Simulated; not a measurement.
Neutral darmstadtium, 110 electrons, occupied as [Rn] 5f14 6d9 7s1 (a chosen configuration; the ground configuration is not known). All-electron calculation, Dirac Kohn-Sham, BLYP, spin-unpolarised, spherical densities, finite nucleus; open shells fill j = l - 1/2 first; Fermi nuclear charge, rms radius 6.05 fm (estimated from 0.836 A^(1/3) + 0.57 fm). Program: a radial shooting solver on a logarithmic mesh with Libxc functionals.

Spin-orbit splittings of the eigenvalues, e(l+1/2) - e(l-1/2), with zeta = 2 splitting/(2l+1) and mean radii in bohr:

| shell | occ. | splitting (eV) | zeta (eV) | <r> j=l-1/2 | <r> j=l+1/2 |
|---|---|---|---|---|---|
| 2p | 6 | 9786 | 6524 | 0.03253 | 0.04556 |
| 3p | 6 | 2355 | 1570 | 0.1021 | 0.1253 |
| 3d | 10 | 411.9 | 164.8 | 0.1069 | 0.1133 |
| 4p | 6 | 665.8 | 443.9 | 0.2324 | 0.2750 |
| 4d | 10 | 109.7 | 43.86 | 0.2666 | 0.2781 |
| 4f | 14 | 32.00 | 9.144 | 0.2577 | 0.2631 |
| 5p | 6 | 187.6 | 125.1 | 0.4790 | 0.5640 |
| 5d | 10 | 26.84 | 10.73 | 0.5996 | 0.6257 |
| 5f | 14 | 5.358 | 1.531 | 0.7451 | 0.7638 |
| 6p | 6 | 36.50 | 24.34 | 1.052 | 1.299 |
| 6d | 9 | 2.392 | 0.9569 | 1.846 | 2.046 |

Run time: the run behind this needed 0.2 s of wall time on one thread (processor not recorded).
